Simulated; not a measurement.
W(C6H5NMe2)(CO)3 (C₁₁H₁₁NO₃W): single points at one geometry.

```yaml
crystal:
  periodic: [false, false, false]
  atoms:
    - {symbol: W, position_ang: [-0.695777, -0.871629, -1.105029]}
    - {symbol: C, position_ang: [0.176835, 0.259081, 0.946620]}
    - {symbol: N, position_ang: [1.063376, 1.301077, 1.069384]}
    - {symbol: C, position_ang: [2.490285, 1.043884, 0.943251]}
    - {symbol: C, position_ang: [0.599334, 2.656736, 0.811295]}
    - {symbol: C, position_ang: [0.631959, -1.112069, 0.887332]}
    - {symbol: C, position_ang: [-0.303516, -2.187095, 0.801796]}
    - {symbol: C, position_ang: [-1.710166, -1.951764, 0.779138]}
    - {symbol: C, position_ang: [-2.154911, -0.600313, 0.718413]}
    - {symbol: C, position_ang: [-1.239955, 0.494761, 0.806559]}
    - {symbol: H, position_ang: [2.823395, 0.279455, 1.672812]}
    - {symbol: H, position_ang: [2.771548, 0.706908, -0.080596]}
    - {symbol: H, position_ang: [3.043134, 1.974000, 1.166897]}
    - {symbol: H, position_ang: [1.435194, 3.360135, 0.975696]}
    - {symbol: H, position_ang: [-0.215978, 2.941346, 1.506802]}
    - {symbol: H, position_ang: [0.235826, 2.783711, -0.234039]}
    - {symbol: H, position_ang: [1.700555, -1.347103, 0.913507]}
    - {symbol: H, position_ang: [0.079333, -3.217152, 0.778300]}
    - {symbol: H, position_ang: [-2.422398, -2.785093, 0.728554]}
    - {symbol: H, position_ang: [-3.228452, -0.381800, 0.628907]}
    - {symbol: H, position_ang: [-1.637243, 1.514045, 0.775756]}
    - {symbol: C, position_ang: [0.495942, 0.357240, -2.097509]}
    - {symbol: O, position_ang: [1.245019, 1.134442, -2.563188]}
    - {symbol: C, position_ang: [-2.148167, -0.492322, -2.401188]}
    - {symbol: O, position_ang: [-3.042205, -0.265927, -3.124782]}
    - {symbol: C, position_ang: [-0.154806, -2.344654, -2.315066]}
    - {symbol: O, position_ang: [0.161849, -3.249868, -2.989622]}
basis:
  gaussian: {orbitals: def2-TZVP, initial_orbitals: start.molden}
hamiltonian: {xc: pbe}
correlation: {method: rpa}
scf: {omitted_lower_state_checks: [starts]}
```

The file start.molden holds the orbitals of an earlier run on this structure, at another level or in another basis.

```sh
$ dft run in.yaml --threads 2 --pin off --events-out ev --progress --plain --max-ram 22528MiB --backend cuda --devices 0, --max-vram 18GiB
```

Shortened log:

```
Functional definition: PBE
3930 factors; integrals over basis functions are off by at most 1.2e-3 eV
mean field evaluation 1: about -21031.5350 eV, gradient 1.7e1 eV
mean field evaluation 2: about -21031.9055 eV, gradient 3.9e-1 eV
mean field evaluation 4: about -21031.8798 eV, gradient 1.4e-3 eV
mean field evaluation 8: about -21031.8798 eV, gradient 2.4e-6 eV
mean field -21031.87976082 eV, -772.9073252899 hartree, gradient 2.4e-6 eV, S^2 0.000000; 0 other end points of the search recorded, 0 dependent functions left out
15 core orbitals not correlated: weight in the atoms' cores, before any rotation towards them, 1.000 or more for the frozen orbitals, at most 0.000 for the correlated occupied ones
reference -20911.45565977 eV, -768.4818212028 hartree; 46, 46 occupied and 510, 510 virtual orbitals, 3930 factors
Total energy: -21038.53833400 eV, -773.1520233409 hartree
Checks for a lower state left out: starts
```

It took 13 s on 2 threads of AMD EPYC 7R13 on a shared host and a share (18 GiB) of an NVIDIA H100 80GB HBM3, peak host memory 3.9 GiB.

Geometry: PBE-D4/def2-SVP.

In the def2 sets W takes a core potential; there is no spin–orbit coupling. Correlated methods freeze 15 core orbitals; core or outer-core shells of W are correlated, in sets that lack core-valence functions.
